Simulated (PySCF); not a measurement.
HO$_{4}$S, charge -1, singlet, at a GFN2-xTB geometry (a state made from the parent by changing its charge) (in this run its highest filled SCF level lies above zero, so its values depend strongly on the basis, on diffuse functions most of all); TPSS/STO-3G (PySCF).

PySCF was given this input:
```python
from pyscf import gto, scf, dft

mol = gto.M(
    atom='''
O    -0.62050133    1.34233342   -0.06705270
S    -0.13544151   -0.02776763    0.02131746
O     0.02178019   -0.49165105    1.39326587
O    -0.77967893   -0.96380427   -0.87265814
O     1.43686759    0.08496572   -0.51912808
H     1.69932377    0.66953173    0.18350485
''',
    basis='sto-3g',
    charge=-1,
    verbose=4,
)

mf = dft.RKS(mol)
mf.xc = 'tpss'
mf.grids.level = 5
mf.kernel()
```

The log (banner, timings and long lists left out):

```
PySCF version 2.14.0

[INPUT] verbose = 4
[INPUT] num. atoms = 6
[INPUT] num. electrons = 50
[INPUT] charge = -1
[INPUT] spin (= nelec alpha-beta = 2S) = 0
[INPUT] symmetry False subgroup None
[INPUT] Mole.unit = angstrom
[INPUT] Symbol           X                Y                Z      unit          X                Y                Z       unit  Magmom
[INPUT]  1 O     -0.620501330000   1.342333420000  -0.067052700000 AA   -1.172577573628   2.536642531651  -0.126711238913 Bohr   0.0
[INPUT]  2 S     -0.135441510000  -0.027767630000   0.021317460000 AA   -0.255947359798  -0.052473215828   0.040284161071 Bohr   0.0
[INPUT]  3 O      0.021780190000  -0.491651050000   1.393265870000 AA    0.041158594041  -0.929085833355   2.632890913004 Bohr   0.0
[INPUT]  4 O     -0.779678930000  -0.963804270000  -0.872658140000 AA   -1.473379642794  -1.821326107986  -1.649084884972 Bohr   0.0
[INPUT]  5 O      1.436867590000   0.084965720000  -0.519128080000 AA    2.715286222364   0.160561940776  -0.981009894771 Bohr   0.0
[INPUT]  6 H      1.699323770000   0.669531730000   0.183504850000 AA    3.211256522263   1.265231601406   0.346773909029 Bohr   0.0

nuclear repulsion = 277.037210489406
number of shells = 18
number of NR pGTOs = 90
number of NR cGTOs = 30
basis = sto-3g
ecp = {}

******** <class 'pyscf.dft.rks.RKS'> ********
method = RKS
initial guess = minao
damping factor = 0
level_shift factor = 0
DIIS = <class 'pyscf.scf.diis.CDIIS'>
diis_start_cycle = 1
diis_space = 8
diis_damp = 0
SCF conv_tol = 1e-09
SCF conv_tol_grad = None
SCF max_cycles = 50
direct_scf = True
direct_scf_tol = 1e-13
XC library pyscf.dft.libxc version 7.1.2
    S. Lehtola, C. Steigemann, M. J. T. Oliveira, and M. A. L. Marques,  SoftwareX 7, 1–5 (2018)
XC functionals = tpss
    J. Tao, J. P. Perdew, V. N. Staroverov, and G. E. Scuseria,  Phys. Rev. Lett. 91, 146401 (2003)
    J. P. Perdew, J. Tao, V. N. Staroverov, and G. E. Scuseria,  J. Chem. Phys. 120, 6898 (2004)
    J. Tao, J. P. Perdew, V. N. Staroverov, and G. E. Scuseria,  Phys. Rev. Lett. 91, 146401 (2003)
    J. P. Perdew, J. Tao, V. N. Staroverov, and G. E. Scuseria,  J. Chem. Phys. 120, 6898 (2004)
radial grids:
    Treutler-Ahlrichs [JCP 102, 346 (1995); DOI:10.1063/1.469408] (M4) radial grids

becke partition: Becke, JCP 88, 2547 (1988); DOI:10.1063/1.454033
pruning grids: <function nwchem_prune>
grids dens level: 5
symmetrized grids: False
atomic radii adjust function: <function treutler_atomic_radii_adjust>
small_rho_cutoff = 0
Set gradient conv threshold to 3.16228e-05
Initial guess from minao.
tot grids = 238504
init E= -692.46315827716
  HOMO = -0.37166788318093  LUMO = 0.0298367845260538  gap/eV = 10.92550
cycle= 1 E= -690.103360043428  delta_E= 2.36  |g|= 1.22  |ddm|= 3.87
  HOMO = 0.341130120776304  LUMO = 0.462802655120923  gap/eV = 3.31088
cycle= 2 E= -689.983969458017  delta_E= 0.119  |g|= 1.29  |ddm|= 4.52
  HOMO = 0.272893462582554  LUMO = 0.538452248588276  gap/eV = 7.22622
cycle= 3 E= -690.526198123864  delta_E= -0.542  |g|= 0.524  |ddm|= 3.13
  HOMO = 0.254133585954901  LUMO = 0.486601689607704  gap/eV = 6.32578
cycle= 4 E= -690.624205980593  delta_E= -0.098  |g|= 0.0585  |ddm|= 0.959
  HOMO = 0.242929253536828  LUMO = 0.479277254114583  gap/eV = 6.43136
cycle= 5 E= -690.625354670413  delta_E= -0.00115  |g|= 0.0223  |ddm|= 0.131
  HOMO = 0.243784083279151  LUMO = 0.478853312351635  gap/eV = 6.39656
cycle= 6 E= -690.625513295336  delta_E= -0.000159  |g|= 0.00602  |ddm|= 0.0423
  HOMO = 0.244141801208868  LUMO = 0.478852744549785  gap/eV = 6.38681
cycle= 7 E= -690.625526567629  delta_E= -1.33e-05  |g|= 0.000371  |ddm|= 0.0111
  HOMO = 0.244092435824287  LUMO = 0.478815784364905  gap/eV = 6.38715
cycle= 8 E= -690.625526626088  delta_E= -5.85e-08  |g|= 6.4e-05  |ddm|= 0.000844
  HOMO = 0.244098444975116  LUMO = 0.478814770261956  gap/eV = 6.38696
cycle= 9 E= -690.625526627092  delta_E= -1e-09  |g|= 4e-05  |ddm|= 0.000138
  HOMO = 0.244098887516084  LUMO = 0.478814743081139  gap/eV = 6.38694
cycle= 10 E= -690.62552662764  delta_E= -5.47e-10  |g|= 2.78e-06  |ddm|= 6.49e-05
  HOMO = 0.244099289567402  LUMO = 0.478814051253681  gap/eV = 6.38691
Extra cycle  E= -690.625526627635  delta_E= 4.55e-12  |g|= 4.97e-06  |ddm|= 1.35e-05
converged SCF energy = -690.625526627635
```
